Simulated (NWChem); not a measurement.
# CH5BCl2O; SMILES of its parts ClB(Cl)C.O

```xyz
10

B     -0.3170     0.1296     0.0000
Cl     0.7050     0.1141     1.5357
Cl     0.7050     0.1141    -1.5357
C     -1.5536     1.1047     0.0000
H     -2.1817     0.9675    -0.8941
H     -2.1817     0.9675     0.8941
H     -1.2018     2.1480     0.0000
O     -0.8939    -1.4449     0.0000
H     -0.4740    -1.8465    -0.7817
H     -0.4740    -1.8465     0.7817
```
Atoms are numbered in this order, from 1.

Level: PBE0/def2-SVP (NWChem), optimised geometry, unscaled harmonic frequencies. 

Q: List the harmonic frequencies with IR intensities, and the thermochemistry.

A: 
```csv
frequency (cm⁻¹),IR intensity (km/mol)
193,40.1
208,6.8
209,4.0
236,0.6
297,0.0
302,4.3
333,21.0
482,66.5
553,42.9
621,106.4
737,327.7
833,0.2
899,82.1
1027,202.4
1081,134.0
1339,76.6
1435,3.5
1438,0.9
1590,90.8
3059,3.1
3156,11.9
3161,5.7
3704,66.0
3790,202.4
```

* **zero-point energy**: 43.8 kcal/mol
* **thermal correction to the enthalpy at 298.15 K (with zero-point energy)**: 48.9 kcal/mol
* **heat capacity Cv**: 24.5 cal/(mol K)
* **entropy at 298.15 K and 1 atm (symmetry number 1)**: 82.3 cal/(mol K)
* **dipole moment**: 3.94 D

Rigid rotor and harmonic oscillator.
